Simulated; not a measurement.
Input file for `S[SiH2][CH2][GeH3]`:

```yaml
crystal:
  periodic: [false, false, false]
  atoms:
    - {symbol: S, position_ang: [-1.465113, 1.509839, -1.361412]}
    - {symbol: Si, position_ang: [-0.191320, 1.430819, 0.360027]}
    - {symbol: C, position_ang: [0.180193, -0.315221, 0.888033]}
    - {symbol: Ge, position_ang: [0.765076, -1.479335, -0.581512]}
    - {symbol: H, position_ang: [-2.508620, 0.917937, -0.755209]}
    - {symbol: H, position_ang: [-0.795768, 2.202891, 1.478759]}
    - {symbol: H, position_ang: [1.048293, 2.110475, -0.094084]}
    - {symbol: H, position_ang: [-0.701417, -0.765103, 1.353239]}
    - {symbol: H, position_ang: [0.967771, -0.288795, 1.648260]}
    - {symbol: H, position_ang: [1.700906, -0.705802, -1.525682]}
    - {symbol: H, position_ang: [-0.449995, -1.985579, -1.371424]}
    - {symbol: H, position_ang: [1.526995, -2.687226, -0.004994]}
basis:
  gaussian: {orbitals: def2-SVP}
correlation: {method: ccsd_t}
```

```sh
$ dft run in.yaml --threads 4 --pin off --events-out ev --progress --plain --max-ram 10444MiB
```

Log, shortened:

```
Functional definition: HF
1201 factors; integrals over basis functions are off by at most 1.1e-3 eV
mean field evaluation 1: about -76295.2027 eV, gradient 2.4e1 eV
mean field evaluation 2: about -76295.2300 eV, gradient 2.4e1 eV
mean field evaluation 4: about -76297.3125 eV, gradient 3.0e0 eV
mean field evaluation 8: about -76297.3457 eV, gradient 1.2e-4 eV
mean field -76297.34572354 eV, -2803.8757391417 hartree, gradient 3.0e-6 eV, S^2 0.000000; 0 other end points of the search recorded, 0 dependent functions left out
20 core orbitals not correlated: weight in the atoms' cores, before any rotation towards them, 1.000 or more for the frozen orbitals, at most 0.000 for the correlated occupied ones
reference -76297.34572354 eV, -2803.8757391417 hartree; 18, 18 occupied and 84, 84 virtual orbitals, 1201 factors
second order -16.73997342 eV of doubles, -0.00000000 eV of singles
cycle   1  -17.61831397 eV  change   -8.8e-1 eV  update   9.8e-2
cycle   2  -18.21621222 eV  change   -6.0e-1 eV  update   3.0e-2
cycle   3  -18.27866770 eV  change   -6.2e-2 eV  update   1.1e-2
cycle   4  -18.27780187 eV  change    8.7e-4 eV  update   2.7e-3
cycle   5  -18.27710893 eV  change    6.9e-4 eV  update   7.5e-4
cycle   6  -18.27676058 eV  change    3.5e-4 eV  update   2.2e-4
cycle   7  -18.27675250 eV  change    8.1e-6 eV  update   6.4e-5
cycle   8  -18.27676516 eV  change   -1.3e-5 eV  update   2.0e-5
perturbative correction -0.52446473 eV, -0.0192737233 hartree
Total energy: -76316.14695343 eV, -2804.5666715963 hartree
```

It took 4.3 s on 4 threads of an INTEL XEON PLATINUM 8581C on a shared host, with 0.64 GiB of host memory at the peak.

MP2 recovers 89.0 % of the CCSD(T) correlation energy and the triples give 2.8 %; T1 = 0.0097.

Hardware used for the timed run behind this: 4 threads of Intel Xeon Platinum 8581C. The machine was shared with other jobs. The program was a development build.
